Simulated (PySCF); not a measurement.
C3H4, charge +1, doublet, geometry from GFN2-xTB (a state made from the parent by changing its charge; the spin is typed, not shown lowest).

Here is a job for PySCF.
```python
from pyscf import gto, scf, dft

mol = gto.Mole()
mol.atom = '''
    C     1.298426   -0.000350   -0.000139
    C    -0.000000   -0.000000   -0.000000
    C    -1.298426    0.000350    0.000139
    H     1.890776   -0.734607   -0.542867
    H     1.891288    0.733588    0.542461
    H    -1.890815    0.888706   -0.210728
    H    -1.891249   -0.887687    0.211134
'''
mol.basis = '6-31g'
mol.charge = 1
mol.spin = 1
mol.verbose = 4
mol.build()

mf = dft.UKS(mol)
mf.xc = 'm062x'
mf.kernel()
mf.analyze()
```

Task: What is the computed <S^2> (M062X/6-31G (PySCF))?

Result: 0.759

Task: What nuclear repulsion energy does M062X/6-31G give?

Result: 59.3353 Eh

Task: What number of basis functions does M062X/6-31G give?

Result: 35

Task: Give the HOMO energy at the level M062X/6-31G.

Result: -15.51 eV

These values belong to the state on which the SCF converged, which isn't shown to be the lowest.
